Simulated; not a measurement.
Reactions of `N#[C][Sn]([F])([Cl])[Cl]`.

Isolated molecules relaxed with PBE0-D4/def2-TZVP; ΔE leaves out vibrations. CCSD(T)/CBS is the MP2 limit (def2-TZVPP, def2-QZVPP) plus CCSD(T) − MP2 in def2-TZVPP, frozen cores. This one scheme is used for every species, atoms too. Functionals use def2-TZVPP. Open shells (•) are unrestricted, without spin–orbit coupling. Spin–orbit coupling would lower the free atoms: a little for C, Cl, F; strongly for Sn. def2 core potentials past Kr. For Ga, In, Sn outer-core shells are correlated without core-valence functions, so the limit isn't a true one: a few kJ/mol of doubt a bond, and 10 to 20 or more in all where bonds break to atoms. Scalar relativity is left out up to krypton. One conformer a species, not always the lowest.

| reaction | MP2/CBS(def2) (eV) | HF/CBS(def2) (eV) | CCSD/CBS(def2) (eV) | B2PLYP (eV) |
| --- | --- | --- | --- | --- |
| `N#[C][Sn]([F])([Cl])[Cl]` + HCl → `N#[C][Sn]([Cl])([Cl])[Cl]` + H–F | -0.49 | -0.33 | -0.41 | -0.34 |
| `N#[C][Sn]([F])([Cl])[Cl]` + SiH₄ → `[F][Sn]([SiH3])([Cl])[Cl]` + `C#N` | -0.52 | -0.38 | -0.52 | -0.50 |
| `N#[C][Sn]([F])([Cl])[Cl]` + `[CH3][Ga]([CH3])[F]` → `[F][Sn]([F])([Cl])[Cl]` + `[CH3][Ga]([CH3])[C]#N` | 0.06 | 0.00 | 0.04 | 0.08 |
| `N#[C][Sn]([F])([Cl])[Cl]` → C• + 2 Cl• + F• + N• + Sn• | 24.26 | 14.55 | 22.24 | 22.43 |
| `N#[C][Sn]([F])([Cl])[Cl]` + HCl → `[F][Sn]([Cl])([Cl])[Cl]` + `C#N` | -0.84 | -0.90 | -0.83 | -0.83 |
| `N#[C][Sn]([F])([Cl])[Cl]` + H₂ → `[F][SnH]([Cl])[Cl]` + `C#N` | -0.16 | -0.44 | -0.29 | -0.29 |
| `N#[C][Sn]([F])([Cl])[Cl]` + `COCCCl` → `[F][Sn]([Cl])([Cl])[Cl]` + `COCCC#N` | -1.36 | -1.44 | -1.34 | -1.35 |
| `N#[C][Sn]([F])([Cl])[Cl]` + NH₃ → `[NH2][Sn]([F])([Cl])[Cl]` + `C#N` | -0.10 | -0.07 | -0.10 | -0.09 |
| `N#[C][Sn]([F])([Cl])[Cl]` → F• + `N#[C][Sn]([Cl])[Cl]`• | 5.32 | 3.23 | 4.87 | 4.68 |
| `N#[C][Sn]([F])([Cl])[Cl]` + `[F][InH][Cl]` → `N#[C][In]([F])[Cl]` + `[F][SnH]([Cl])[Cl]` | -0.16 | -0.26 | -0.18 | -0.19 |

Problem. Give the CCSD(T)/CBS values in the same order. (Best estimate.)

Solution. The calculation gave: -0.41, -0.50, 0.04, 23.02, -0.81, -0.23, -1.31, -0.09, 4.99, -0.17 eV.

Largest T1 diagnostic: 0.016, for `N#[C][Sn]([Cl])[Cl]`•.

Wall times of runs on species here (2 to 13 atoms): PBE0-D4/def2-TZVPP single point (20 runs), 0.05 to 27 s each on 2 to 4 threads; MP2/def2-QZVPP single point (14 runs), 3.3 s to 2.3 min each on 2 to 4 threads, plus one NVIDIA H100 GPU for one of the runs; PBE0-D4/def2-TZVP relaxation (20 runs), 0.15 s to 2.9 min each on 2 to 4 threads, plus one NVIDIA H100 GPU for one of the runs; PBE0-D4/def2-TZVP vibrational analysis (18 runs), 0.15 s to 8.2 min each on 2 to 4 threads, plus one NVIDIA H100 GPU for one of the runs. They ran on various AMD EPYC, Arm Neoverse and Intel Xeon processors (where recorded). Some hosts and some GPUs were shared, and the program was a development build.
